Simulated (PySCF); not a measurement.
# What settings do to a single point of Nd(CH3)3

The sound run of Nd(CH3)3 (singlet in the valence; each metal's 4f electrons, 3 of them, lie in its core potential, out of spins and levels) uses PySCF 2.14.0, RKS PBE, Nd lcecp-1-SVP with ECP49, C def2-SVP, H def2-SVP; non-relativistic Hamiltonian with scalar-relativistic core potentials where named; density fitting; no spin-orbit coupling, grid (50, 194), threshold 1e-8 Eh and 55 cycles, at the relaxed geometry:

```xyz
13

Nd    0.0000    0.0000   -1.0028
C     2.1927    0.0021    0.0226
H     3.0212    0.2503   -0.6828
H     2.2363    0.7542    0.8440
H     2.4346   -0.9876    0.4741
C    -1.0982    1.8979    0.0226
H    -1.7274    2.4913   -0.6828
H    -1.7713    1.5597    0.8440
H    -0.3620    2.6023    0.4741
C    -1.0946   -1.9000    0.0226
H    -1.2938   -2.7416   -0.6828
H    -0.4651   -2.3138    0.8440
H    -2.0726   -1.6147    0.4741
```

There Nd1 has a Mulliken charge of 0.85 e and the dipole about the centre of mass is 4.35 D. Each run below changes one thing and starts from free metal ions and neutral atoms unless it says otherwise; with 55 cycles, smearing, a level shift and second-order steps follow where DIIS fails, and their cycles count. Energy shifts count from the sound run. On f atoms grids over 110 angular points are at least (60, 302).

```
                                                       change    outcome  cycles  energy shift (eV)  largest force component (eV/Å)  charge on Nd1 (e)  dipole about the centre of mass (D)
                                       all coordinates × 1.12  converged       9               2.83                            2.59               0.93                                 5.34
                         spin (2S) set to 12, limit 98 cycles  converged      26              41.56                            5.70              -1.81                                 3.91
start from a density of up to 30 smeared cycles (not counted)  converged       7             0.0000                            0.00               0.85                                 4.35
                                             threshold 0.0001  converged       6             0.0000                            0.01               0.85                                 4.34
```

(1) How does the run with this change end: C2 put 1.1 Å from Nd1, limit 95 cycles?

Unsound on purpose, so not properties of the compound: C2 put 1.1 Å from Nd1, limit 95 cycles; spin (2S) set to 12, limit 98 cycles.

Forces carry noise of the integration grid, about 0.01 to 0.03 eV/Å.

An lcecp potential fixes the number of 4f electrons, so in runs with it no electron can move into or out of that shell.

Results:

(1) outcome converged, cycles 19, energy shift (eV) 52.93, largest force component (eV/Å) 166.13, charge on Nd1 (e) 0.41, dipole about the centre of mass (D) 3.57.

Cost: 7 timed runs behind this (inputs of 13 atoms) took 5.3 s to 1.9 min of wall time each (median 9.6 s), on 2 threads of Arm Neoverse V2. The hosts were shared with other jobs, which can slow a run.
